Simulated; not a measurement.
The numbers below are computed, except where a source is named.
Q: The mean radii <r> (bohr) of the occupied orbitals of an atom or ion are listed with their occupations. Code: a radial shooting solver on a logarithmic mesh with Libxc functionals. Model: non-relativistic Kohn-Sham, TPSS, spin-polarised, spherical densities, point nucleus; meta-GGA in the generalised Kohn-Sham scheme.

| orbital | occ. | <r> |
|---|---|---|
| 1s up | 1 | 0.01526 |
| 1s down | 1 | 0.01526 |
| 2s up | 1 | 0.06357 |
| 2s down | 1 | 0.06357 |
| 2p up | 3 | 0.05356 |
| 2p down | 3 | 0.05357 |
| 3s up | 1 | 0.1542 |
| 3s down | 1 | 0.1541 |
| 3p up | 3 | 0.1457 |
| 3p down | 3 | 0.1456 |
| 3d up | 5 | 0.1256 |
| 3d down | 5 | 0.1256 |
| 4s up | 1 | 0.2933 |
| 4s down | 1 | 0.2935 |
| 4p up | 3 | 0.2877 |

Name the element and its charge. Open shells, if any, are filled with parallel spins first.

A: Z = 99, einsteinium, charge +66: Es66+ in [Ar] 3d10 4s2 4p3. The 1s radius gives Z: for a bare nucleus <r> = 1.5/Z, 0.01515 bohr for Z = 99, and screening makes it slightly larger (0.01526 here). The occupations add up to 33, and the charge is Z minus that.

The run behind this needed 0.14 s (wall time) on one thread (processor not recorded).
